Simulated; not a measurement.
The numbers below are computed, except where a source is named.
Species: Fr III. Configuration: [Hg] 6p3 7p2 (not the ground configuration).

Code: a radial shooting solver on a logarithmic mesh with Libxc functionals. Model: scalar-relativistic Kohn-Sham, revPBE, spin-polarised, spherical densities, finite nucleus; open shells are filled with parallel spins first (spin-orbit coupling, left out, can overturn this in heavy ions); Fermi nuclear charge, rms radius 5.6951 fm.

Energy parts (eV):
| part | energy |
|---|---|
| total | -659781.22 |
| kinetic | 758952.50 |
| electron-nucleus | -1654476.26 |
| Hartree | 247371.60 |
| exchange-correlation | -11629.07 |

Orbitals (lengths in bohr, moments of r in powers of bohr; r(max) is where P^2 peaks):
1s up: occ. 1; eigenvalue (eV) -101338.4; r(max) 0.008954
1s down: occ. 1; eigenvalue (eV) -101338.3; r(max) 0.008954
2s up: occ. 1; eigenvalue (eV) -18563.23; r(max) 0.05253
2s down: occ. 1; eigenvalue (eV) -18563.18; r(max) 0.05253
2p up: occ. 3; eigenvalue (eV) -15703.02; r(max) 0.04426
2p down: occ. 3; eigenvalue (eV) -15702.93; r(max) 0.04426
3s up: occ. 1; eigenvalue (eV) -4599.749; r(max) 0.1483
3s down: occ. 1; eigenvalue (eV) -4599.683; r(max) 0.1483
3p up: occ. 3; eigenvalue (eV) -3793.176; r(max) 0.1497
3p down: occ. 3; eigenvalue (eV) -3793.102; r(max) 0.1497
3d up: occ. 5; eigenvalue (eV) -3031.055; r(max) 0.1221
3d down: occ. 5; eigenvalue (eV) -3030.985; r(max) 0.1221
4s up: occ. 1; eigenvalue (eV) -1133.417; r(max) 0.3316
4s down: occ. 1; eigenvalue (eV) -1133.308; r(max) 0.3317
4p up: occ. 3; eigenvalue (eV) -869.2802; r(max) 0.3519
4p down: occ. 3; eigenvalue (eV) -869.1648; r(max) 0.3519
4d up: occ. 5; eigenvalue (eV) -582.5493; r(max) 0.3561
4d down: occ. 5; eigenvalue (eV) -582.4195; r(max) 0.3561
4f up: occ. 7; eigenvalue (eV) -271.3100; r(max) 0.3143
4f down: occ. 7; eigenvalue (eV) -271.1677; r(max) 0.3143
5s up: occ. 1; eigenvalue (eV) -248.4985; r(max) 0.7040
5s down: occ. 1; eigenvalue (eV) -248.1976; r(max) 0.7041
5p up: occ. 3; eigenvalue (eV) -170.4641; r(max) 0.7823
5p down: occ. 3; eigenvalue (eV) -170.1726; r(max) 0.7827
5d up: occ. 5; eigenvalue (eV) -84.4242; r(max) 0.9062
5d down: occ. 5; eigenvalue (eV) -83.8409; r(max) 0.9054
6s up: occ. 1; eigenvalue (eV) -53.8610; r(max) 1.561
6s down: occ. 1; eigenvalue (eV) -51.1381; r(max) 1.541
6p up: occ. 3; eigenvalue (eV) -35.6280; r(max) 1.846
6p down: occ. 0; eigenvalue (eV) -32.6555; r(max) 1.837
7p up: occ. 2; eigenvalue (eV) -12.3513; r(max) 4.298

The highest occupied level is 7p up at -12.351 eV. The configuration is held as typed, so some empty levels lie below it. The density falls to 0.001 e/bohr^3 at r = 5.57 bohr. Summed over all electrons, <r^2> = 88.90 bohr^2, which gives a Langevin (diamagnetic) susceptibility term of -70.4 x 10^-6 cm^3/mol.

The calculation behind this needed 0.32 s of wall time on one thread (processor not recorded).
